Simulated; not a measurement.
Th V, 86 electrons, occupied as [Rn].

All-electron calculation, scalar-relativistic Kohn-Sham, r2SCAN, spin-unpolarised, spherical densities, finite nucleus; meta-GGA in the generalised Kohn-Sham scheme; Fermi nuclear charge, rms radius 5.7848 fm. Program: a radial shooting solver on a logarithmic mesh with Libxc functionals.

Energy parts (hartree):
| part | energy |
|---|---|
| total | -26434.2667 |
| kinetic | 30781.2443 |
| electron-nucleus | -66527.9868 |
| Hartree | 9765.3383 |
| exchange-correlation | -452.8626 |

Orbitals (lengths in bohr, moments of r in powers of bohr; <r^-3> diverges for s and p1/2; r(90%) holds 90 % of the orbital's charge):
orbital  occ.  eigenvalue (hartree)   <1/r>       <r^4>  <r^-3>  r(90%)
1s          2             -4045.000   117.9   2.204e-07       -  0.0261
2s          2             -752.4261   27.80  0.00003049       -  0.0924
2p          6             -630.1585   23.49  0.00002718   43300  0.0897
3s          2             -190.0383   10.28    0.001075       -   0.224
3p          6             -155.7680   9.053    0.001264   10440   0.234
3d         10             -124.8687   8.411   0.0009765    1179   0.220
4s          2             -49.01140   4.468     0.02202       -   0.474
4p          6             -37.76291   3.958     0.03025    2707   0.514
4d         10             -26.00977   3.571     0.03856   277.7   0.548
4f         14             -13.44777   3.219     0.04694   61.06   0.576
5s          2             -11.78157   1.986      0.4183       -   0.987
5p          6              -8.35732   1.722      0.6845   614.0    1.12
5d         10              -4.61596   1.422       1.452   51.03    1.35
6s          2              -2.91276  0.8610       9.476       -    2.16
6p          6              -2.04147  0.7132       18.78   111.5    2.56

The highest occupied level is 6p at -55.551 eV. The electron density at the nucleus is 5.726e+06 e/bohr^3 (large components only). The density falls to 0.001 e/bohr^3 at r = 3.48 bohr. For comparison, the ionisation energy in NIST's Atomic Spectra Database is 58 eV (theoretical). In exact Kohn-Sham theory the highest level is minus the ionisation energy, but local and semilocal functionals leave it too shallow, through self-interaction and a potential that decays too fast; potentials with the right tail come closer. Summed over all electrons, <r^2> = 47.47 bohr^2, which gives a Langevin (diamagnetic) susceptibility term of -37.6 x 10^-6 cm^3/mol.

Beside tabulated values, note that scalar-relativistic runs lack spin-orbit coupling.

Run time: the calculation behind this needed 0.14 s on one thread (processor not recorded).
